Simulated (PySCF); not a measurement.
# Trend along the halogens: MRb molecules

r²SCAN with double-zeta basis sets in PySCF, for the lowest determinant that a PBE0 search found; no spin–orbit coupling. De refers to high-spin ground-configuration atoms. A positive dipole means M(−)Rb(+).

```
 M     basis  state (unpaired electrons)  Re (Å)  ωe (cm⁻¹)  De (eV)  μ (D)
 F  def2-SVP      singlet (closed shell)   2.313        390     4.51   8.44
Cl  def2-SVP      singlet (closed shell)   2.832        241     4.25  10.51
Br  def2-SVP      singlet (closed shell)   3.004        171     3.96  11.18
 I  def2-SVP      singlet (closed shell)   3.246        136     3.49  12.07
At  def2-SVP      singlet (closed shell)   3.335        119     3.22  12.02
```

The shortest bond is that of RbF (2.313 Å), the longest that of RbAt (3.335 Å).

Down a group the atoms grow and get heavier, so bonds lengthen and wavenumbers fall; this series shows no clear exception.

These are scalar-relativistic numbers at best; spin–orbit coupling would shift them, the dissociation energy most.
